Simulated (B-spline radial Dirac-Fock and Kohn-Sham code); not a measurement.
# X-ray lines that fill the K vacancy in Lr⁺

System: the Lr⁺ ion, [Rn] 5f14 7s2.

Calculated with an atomic code on a B-spline grid, using one-electron (LDA, Dirac) transition rates at Dirac-Fock energies.

```tsv
line	multipole	energy (eV)	rate (s⁻¹)	share (%)
K-L1	M1	122865.0	6.00e+14	0.278
Kα2	E1	123854.3	6.63e+16	30.7
Kα1	E1	130599.2	9.98e+16	46.2
K-M1	M1	145022.4	1.94e+14	0.0899
Kβ3	E1	145475.6	1.16e+16	5.35
Kβ1	E1	147086.8	2.35e+16	10.9
Kβ5''	E2	147778.7	5.23e+14	0.242
Kβ5'	E2	148077.6	5.53e+14	0.256
K-N1	M1	150772.0	5.91e+13	0.0274
Kβ2''	E1	150984.4	2.97e+15	1.38
Kβ2'	E1	151431.1	6.44e+15	2.98
K-N4	E2	151762.0	1.67e+14	0.0773
K-N5	E2	151839.9	1.78e+14	0.0825
K-O2	E1	152527.9	7.94e+14	0.368
K-O3	E1	152644.1	1.71e+15	0.792
K-O4	E2	152777.5	4.02e+13	0.0186
K-O5	E2	152794.8	4.23e+13	0.0196
K-P2	E1	152912.2	1.39e+14	0.0645
K-P3	E1	152931.7	2.59e+14	0.120
```

The listed lines hold 100.0 % of the radiative rate. The radiative width is 142 eV in the length form and 145 eV in the velocity form; the two differ because the transition energies are not eigenvalue differences of the potential that gave the orbitals. Kα2/Kα1 is 0.664 and Kβ/Kα is 0.296.
